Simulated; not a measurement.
Calculated with an electronic-structure code (gas phase, PBE0-D4/def2-TZVP geometries, no zero-point term in ΔE). CCSD(T)/CBS adds triple-zeta CCSD(T) − MP2 to the extrapolated MP2 energy (def2 sets, frozen cores). Functionals use def2-TZVPP. B3LYP here is the variant with VWN-RPA as its local correlation; programs differ in this. For Ge outer-core shells are correlated without core-valence functions, which leaves a few kJ/mol of doubt a bond. Scalar relativity is left out up to krypton. Each species was taken in one conformer, which may not be the lowest.

Consider the ligand exchange at the Si–C bond: `O[SiH2]/C=C\[SiH2]O` + `[NH2][GeH2][OH]` → `O[SiH2][NH][GeH2][OH]` + `C=C[SiH2]O`.

```
             level  ΔE (kJ/mol)  difference from CCSD(T)/CBS
            PBE-D4        -66.1                         14.4
         r2SCAN-D4        -75.4                          5.1
           PBE0-D4        -72.0                          8.5
          B3LYP-D4        -75.3                          5.2
           ωB97X-V        -78.7                          1.8
           ωB97M-V        -79.6                          0.9
            B2PLYP        -80.1                          0.4
               PBE        -67.6                         12.9
            r2SCAN        -76.1                          4.4
              PBE0        -73.5                          7.0
             B3LYP        -77.5                          3.0
     HF/def2-TZVPP        -92.6                        -12.1
    MP2/def2-TZVPP        -82.3                         -1.8
SCS-MP2/def2-TZVPP        -83.6                         -3.1
   CCSD/def2-TZVPP        -83.1                         -2.6
CCSD(T)/def2-TZVPP        -80.7                         -0.2
     HF/def2-QZVPP        -93.2                        -12.7
    MP2/def2-QZVPP        -82.4                         -1.9
SCS-MP2/def2-QZVPP        -83.5                         -3.0
      HF/CBS(def2)        -93.2                        -12.7
     MP2/CBS(def2)        -82.1                         -1.6
    CCSD/CBS(def2)        -82.8                         -2.3
       CCSD(T)/CBS        -80.5                            0
```

Largest T1 diagnostic among the species: 0.012.

In def2-TZVPP, CCSD(T) changes the Hartree–Fock value by +11.9 kJ/mol (the triples alone add +2.3 kJ/mol) and MP2 changes it by +10.3 kJ/mol. From PBE to PBE0 (25 % exact exchange), in def2-TZVPP and without D4, ΔE moves by −5.9 kJ/mol.

CCSD(T)/CBS has its own doubt, a few kJ/mol and more with outer-core shells, so smaller differences from it don't rank the levels.

Wall times of runs on species here (8 to 14 atoms): PBE-D4/def2-TZVPP single point (4 runs), 2.3 to 17 s each on 2 threads, plus one NVIDIA H100 GPU for 2 of the runs; r2SCAN-D4/def2-TZVPP single point (4 runs), 3.2 to 30 s each on 2 threads, plus one NVIDIA H100 GPU for 2 of the runs; MP2/def2-QZVPP single point (4 runs), 4.8 to 40 s each on 2 threads, plus one NVIDIA H100 GPU for 2 of the runs; PBE0-D4/def2-TZVP vibrational analysis (2 runs), 89 s to 4 min each on 2 threads. They ran on AMD EPYC 7R13 or Arm Neoverse V1 (where recorded). Some hosts and some GPUs were shared, and the program was a development build.
